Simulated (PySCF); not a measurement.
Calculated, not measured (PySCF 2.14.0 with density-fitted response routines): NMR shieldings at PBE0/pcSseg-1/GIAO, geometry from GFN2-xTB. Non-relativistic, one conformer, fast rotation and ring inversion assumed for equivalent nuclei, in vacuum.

Scale: 1H (σ = 31.72 ppm), 13C (σ = 186.93 ppm) against TMS (reference shieldings calculated alike). Shifts are as computed. Against solution values, carbons near 30 ppm lie about +3 ppm off and those near 130 ppm about +5 ppm. Of 1211 compounds with measured shifts, 218 miss one by over three times the rms of a fit or turn the order of signals round; such compounds aren't used in these exercises.

Task: Order these molecules by the shift of their most shielded carbon-bound hydrogen, lowest δ first.
A. CCCc1cc[n+]([O-])cc1
B. C=C1CC=CO[SiH2]1
C. C#C[Si@@H]1C=CC=C1F
D. C#C/C=C(\C#C)[SiH2]F

Result: A (1.14 ppm, hydrogen on a methyl carbon), C (1.97 ppm, hydrogen on a terminal alkyne carbon), B (3.14 ppm, hydrogen on an allylic sp3 CH2), D (3.60 ppm, hydrogen on a terminal alkyne carbon).

Task: Order these molecules by the shift of their most deshielded carbon, lowest δ first.
A. C#C/C=C(\C#C)[SiH2]F
B. C=C1CC=CO[SiH2]1
C. C#C/C=C(\F)[SiH2]C#C

Result: A (141.8 ppm, alkene CH), B (149.1 ppm, fully substituted alkene carbon), C (185.5 ppm, fully substituted alkene carbon).

Task: How many 13C and 1H signals does each give (equivalence by symmetry and fast rotation, but not about amide C–N or C=N bonds)? `CCCc1cc[n+]([O-])cc1`, `C=C1CC=CO[SiH2]1`, `C#C/C=C(\C#C)[SiH2]F`, `C#C/C=C(\F)[SiH2]C#C`, `C#C[Si@@H]1C=CC=C1F`

Result: CCCc1cc[n+]([O-])cc1: 6 C, 5 H; C=C1CC=CO[SiH2]1: 5 C, 6 H; C#C/C=C(\C#C)[SiH2]F: 6 C, 4 H; C#C/C=C(\F)[SiH2]C#C: 6 C, 4 H; C#C[Si@@H]1C=CC=C1F: 6 C, 5 H.

Timing: 5 timed runs behind this (PBE0/pcSseg-1 NMR shielding; inputs of 13 to 21 atoms) needed 14 to 92 s of wall time each (median 20 s), on one thread of various Arm Neoverse and Intel Xeon processors. The hosts were shared with other jobs, which can slow a run.
